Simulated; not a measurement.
C$_{3}$H$_{10}$NNb (`[CH3][Nb]([CH3])([CH3])=[NH]`). Charge 0, multiplicity 1. Nb takes the def2 core potential. The geometry is a stationary point of PBE0-D4/def2-TZVP. It is one conformer, not always the lowest.

```xyz
15

C     2.062   -0.129    0.397
Nb   -0.051   -0.232   -0.014
C    -1.260    0.540    1.596
C    -0.577    0.600   -1.932
N    -0.430   -1.926   -0.116
H     2.653   -0.590   -0.401
H     2.360    0.926    0.480
H     2.321   -0.634    1.334
H    -1.029    0.051    2.548
H    -1.064    1.617    1.706
H    -2.329    0.404    1.404
H    -0.350    1.676   -1.930
H    -1.642    0.475   -2.150
H    -0.015    0.132   -2.747
H    -0.649   -2.909   -0.175
```

Problem. What is the dipole moment at r2SCAN/def2-TZVPP? (Estimate.)

Solution. The calculation gave: 0.55 D, with components (0.12, 0.54, 0.03) D in this frame, pointing from negative to positive charge.

Problem. And with PBE, B3LYP, ωB97M-V? (An estimate is asked.)

Solution. The program gave: PBE 0.42 D, B3LYP 0.53 D, ωB97M-V 0.52 D.

Problem. Give the Mulliken charges with r2SCAN, B3LYP, ωB97M-V in def2-TZVPP. (Estimate.)

Solution. The calculation gave: 
```json
{"atom": "C1", "r2SCAN": "-0.42", "B3LYP": "-0.53", "ωB97M-V": "-0.57"}
{"atom": "Nb2", "r2SCAN": "1.12", "B3LYP": "1.24", "ωB97M-V": "1.07"}
{"atom": "C3", "r2SCAN": "-0.42", "B3LYP": "-0.53", "ωB97M-V": "-0.57"}
{"atom": "C4", "r2SCAN": "-0.42", "B3LYP": "-0.53", "ωB97M-V": "-0.57"}
{"atom": "N5", "r2SCAN": "-0.67", "B3LYP": "-0.67", "ωB97M-V": "-0.60"}
{"atom": "H6", "r2SCAN": "0.08", "B3LYP": "0.10", "ωB97M-V": "0.13"}
{"atom": "H7", "r2SCAN": "0.06", "B3LYP": "0.09", "ωB97M-V": "0.11"}
{"atom": "H8", "r2SCAN": "0.08", "B3LYP": "0.10", "ωB97M-V": "0.13"}
{"atom": "H9", "r2SCAN": "0.08", "B3LYP": "0.10", "ωB97M-V": "0.13"}
{"atom": "H10", "r2SCAN": "0.06", "B3LYP": "0.09", "ωB97M-V": "0.11"}
{"atom": "H11", "r2SCAN": "0.08", "B3LYP": "0.10", "ωB97M-V": "0.13"}
{"atom": "H12", "r2SCAN": "0.06", "B3LYP": "0.09", "ωB97M-V": "0.11"}
{"atom": "H13", "r2SCAN": "0.08", "B3LYP": "0.10", "ωB97M-V": "0.13"}
{"atom": "H14", "r2SCAN": "0.08", "B3LYP": "0.10", "ωB97M-V": "0.13"}
{"atom": "H15", "r2SCAN": "0.16", "B3LYP": "0.15", "ωB97M-V": "0.12"}
```

B3LYP here is the variant with VWN-RPA as its local correlation; programs differ in this.

Wall times of runs on this molecule (15 atoms): PBE0-D4/def2-TZVPP single point, 4 s; B97M-V/def2-TZVPP single point, 11 s; wB97M-V/def2-TZVPP single point, 15 s; PBE0-D4/def2-TZVP relaxation, 46 s; PBE0-D4/def2-TZVP vibrational analysis, 7 min. They ran on 4 threads of AMD EPYC 7R43. The hosts were shared, so the times are rough. The program was a development build.
